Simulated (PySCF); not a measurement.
C₇H₉FO.
Atom-mapped SMILES: `[CH3:1][C:2]#[C:3][C@:4]1([F:5])[CH2:6][CH2:7][O:8][CH2:9]1` (hydrogens: H10, H11, H12 on C1; H13, H14 on C6; H15, H16 on C7; H17, H18 on C9)

The same species was optimised twice, with GFN2-xTB and with PBE0-D3(BJ)/def2-SVP (PySCF), and the same property calculations (PySCF, gas phase) were run on both structures.

```
  coordinate  GFN2-xTB  PBE0-D3(BJ)/def2-SVP  change
   C4–C9 (Å)     1.552                 1.534  -0.018
   C4–C6 (Å)     1.539                 1.526  -0.013
   C2≡C3 (Å)     1.199                 1.212  +0.013
   C6–C7 (Å)     1.532                 1.519  -0.013
   C1–C2 (Å)     1.443                 1.452  +0.009
   C3–C4 (Å)     1.449                 1.458  +0.009
   C4–F5 (Å)     1.397                 1.392  -0.005
   C7–O8 (Å)     1.412                 1.413  +0.001
   O8–C9 (Å)     1.406                 1.406   0.000
C7–O8–C9 (°)     106.7                 110.3    +3.6
F5–C4–C6 (°)     109.2                 107.2    -2.0
C3–C4–C6 (°)     113.8                 115.7    +1.9
C6–C4–C9 (°)     103.4                 101.5    -1.9
C4–C6–C7 (°)     102.3                 100.6    -1.7
C3–C4–C9 (°)     113.0                 114.6    +1.6
C1–C2–C3 (°)     178.7                 179.5    +0.8
F5–C4–C9 (°)     108.4                 107.7    -0.7
```

Rotational constants: A = 3115, B = 940.5, C = 879.2 MHz (GFN2-xTB) against A = 3718, B = 873.7, C = 853.4 MHz (PBE0-D3(BJ)/def2-SVP). Some torsions differ by more than 30° (C7–O8–C9–C4 31° against -1°; C3–C4–C9–O8 115° against 150°), so the changes below aren't those of bond lengths and angles alone. Point groups within 0.08 Å: C1 and C1.

On the GFN2-xTB structure: HOMO (eV) -7.26 [PBE0/pcSseg-1]; LUMO (eV) 0.65 [PBE0/pcSseg-1]; dipole (D) 1.92 [PBE0/pcSseg-1]; GIAO shielding of C1 (ppm) 182.2 [PBE0/pcSseg-1]; GIAO shielding of C2 (ppm) 94.8 [PBE0/pcSseg-1]; GIAO shielding of C3 (ppm) 101.1 [PBE0/pcSseg-1]; GIAO shielding of C4 (ppm) 90.1 [PBE0/pcSseg-1]; GIAO shielding of F5 (ppm) 332.0 [PBE0/pcSseg-1]; GIAO shielding of C6 (ppm) 138.3 [PBE0/pcSseg-1]; GIAO shielding of C7 (ppm) 114.7 [PBE0/pcSseg-1]; GIAO shielding of O8 (ppm) 269.3 [PBE0/pcSseg-1].

Problem. What do these properties become on the PBE0-D3(BJ)/def2-SVP structure?

Solution. 
| property | level | on GFN2-xTB | on PBE0-D3(BJ)/def2-SVP | change |
| --- | --- | --- | --- | --- |
| HOMO (eV) | PBE0/pcSseg-1 | -7.26 | -7.32 | -0.06 |
| LUMO (eV) | PBE0/pcSseg-1 | 0.65 | 0.62 | -0.03 |
| dipole (D) | PBE0/pcSseg-1 | 1.92 | 2.82 | +0.90 |
| energy, GFN2-xTB geometry as zero (kcal/mol) | PBE0/pcSseg-1 | 0.0 | -1.0 | -1.0 |
| GIAO shielding of C1 (ppm) | PBE0/pcSseg-1 | 182.2 | 179.8 | -2.4 |
| GIAO shielding of C2 (ppm) | PBE0/pcSseg-1 | 94.8 | 93.0 | -1.8 |
| GIAO shielding of C3 (ppm) | PBE0/pcSseg-1 | 101.1 | 103.8 | +2.7 |
| GIAO shielding of C4 (ppm) | PBE0/pcSseg-1 | 90.1 | 90.2 | +0.1 |
| GIAO shielding of F5 (ppm) | PBE0/pcSseg-1 | 332.0 | 340.9 | +8.9 |
| GIAO shielding of C6 (ppm) | PBE0/pcSseg-1 | 138.3 | 140.4 | +2.1 |
| GIAO shielding of C7 (ppm) | PBE0/pcSseg-1 | 114.7 | 114.9 | +0.2 |
| GIAO shielding of O8 (ppm) | PBE0/pcSseg-1 | 269.3 | 294.4 | +25.1 |

The heavy atoms differ by 0.240 Å rms after alignment. Among bonds between heavy atoms C4–C9 changes most (-0.018 Å). Changes are differences of the printed values. Neither structure is proved a minimum here.

Wall times with 18 atoms in the input: PBE0/pcSseg-1 NMR shielding (2 runs), 27 to 46 s each; PBE0-D3(BJ)/def2-SVP geometry optimisation, 4.9 min. They ran on one thread (processor not recorded). This isn't a like-for-like benchmark.
